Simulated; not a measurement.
A set of 12 reactions (ligand exchange), with CCSD(T)/CBS values in kJ/mol:

```csv
reaction,ΔE
`[BH2][SnH]([OH])[OH]` + `CNBN` → `BNBNC` + `[OH][SnH2][OH]`,-131.9
`CC(C)BCl` + NH₃ → `CC(C)BN` + HCl,-35.0
`BB(C)BCl` + `O[SiH2][SiH3]` → `[SiH3][SiH2]OBCl` + `BBC`,-143.0
`CB[BH][AlH][NH2]` + H–F → `CBBF` + `[NH2][AlH2]`,-76.9
`[Cl][Ga]([Br])[Br]` + NH₃ → `[NH2][Ga]([Br])[Br]` + HCl,61.9
`C[SiH2][Ga]([F])[Cl]` + `CC(C)(C)O` → `CC(C)(C)[O][Ga]([F])[Cl]` + `C[SiH3]`,-19.9
`[Cl][Ga]([Br])[Br]` + NH₃ → `[NH2][Ga]([Cl])[Br]` + HBr,74.3
`[SiH3][SiH]1BN1` + `NC(N)(F)F` → `NC(F)(F)N[SiH3]` + `B1N[SiH2]1`,-40.4
`O[SiH2]C(F)Br` + `OCF` → `O[SiH2]OCF` + `FCBr`,-116.6
`[CH3][In]([Cl])[Br]` + H₂Se → `[CH3][In]([Cl])[SeH]` + HBr,22.1
`C[SiH](F)S` + `BBO` → `BBO[SiH](C)F` + H₂S,-43.1
`C[O][Cd][NH2]` + CH₃SH → `C[S][Cd][NH2]` + CH₃OH,-82.5
```

Calculated with an electronic-structure code (gas phase, PBE0-D4/def2-TZVP geometries, no zero-point term in ΔE). CCSD(T)/CBS is the MP2 limit (def2-TZVPP, def2-QZVPP) plus CCSD(T) − MP2 in def2-TZVPP, frozen cores. This one scheme is used for every species. DFT in def2-TZVPP. B3LYP here is the variant with VWN-RPA as its local correlation; programs differ in this. Elements past krypton have def2 core potentials. For Br, Cd, Ga, In, Se, Sn outer-core shells are correlated without core-valence functions, which leaves a few kJ/mol of doubt a bond. Scalar relativity is left out up to krypton. One conformer a species, not always the lowest. Close contacts that the SMILES don't draw, and that count in the energies: H···B 1.32 Å in `CB[BH][AlH][NH2]`.

(1) Give the mean, mean absolute and largest difference (level minus CCSD(T)/CBS, kJ/mol) for: PBE-D4, PBE0-D4, B3LYP-D4, ωB97X-V, B2PLYP, PBE, MP2/def2-TZVPP, SCS-MP2/def2-TZVPP, CCSD(T)/def2-TZVPP, HF/def2-QZVPP, MP2/def2-QZVPP, SCS-MP2/def2-QZVPP, HF/CBS(def2), CCSD/CBS(def2). (Estimate.)

The largest T1 diagnostic in the set is 0.016, for `C[O][Cd][NH2]` (customary mark 0.02).

CCSD(T)/CBS is a level of theory with its own doubt, and the functionals carry their triple-zeta basis error, so these figures describe this set and don't rank the functionals.

Answers

(1) Computed: 
```
             level   mean  mean absolute  largest
            PBE-D4    9.5           10.7     22.3
           PBE0-D4    6.2            7.3     14.7
          B3LYP-D4   -1.2            5.3    -26.7
           ωB97X-V   -1.0            4.0    -26.2
            B2PLYP   -2.4            5.3    -26.5
               PBE    9.6           10.3     22.5
    MP2/def2-TZVPP   -2.2            4.1    -14.8
SCS-MP2/def2-TZVPP   -4.9            6.4    -21.0
CCSD(T)/def2-TZVPP   -2.0            3.2     -9.4
     HF/def2-QZVPP  -13.3           20.3   -113.7
    MP2/def2-QZVPP   -1.3            3.9      9.7
SCS-MP2/def2-QZVPP   -4.0            4.9    -16.9
      HF/CBS(def2)  -13.4           20.3   -113.6
    CCSD/CBS(def2)   -1.8            2.9    -16.2
```

Wall-clock times of runs on species here (2 to 17 atoms): PBE-D4/def2-TZVPP single point (43 runs), 0.2 to 12 s each on 2 to 4 threads, plus one NVIDIA H100 GPU for one of the runs; wB97X-V/def2-TZVPP single point (43 runs), 0.4 to 19 s each on 2 to 4 threads, plus one NVIDIA H100 GPU for one of the runs; MP2/def2-QZVPP single point (33 runs), 4 to 61 s each on 2 to 4 threads, plus one NVIDIA H100 GPU for 3 of the runs; PBE0-D4/def2-TZVP vibrational analysis (36 runs), 1.2 s to 3.7 min each on 2 to 4 threads, plus one NVIDIA H100 GPU for 2 of the runs. They ran on various AMD EPYC, Arm Neoverse and Intel Xeon processors (where recorded). Some hosts and some GPUs were shared, so the times are rough. The program was a development build.
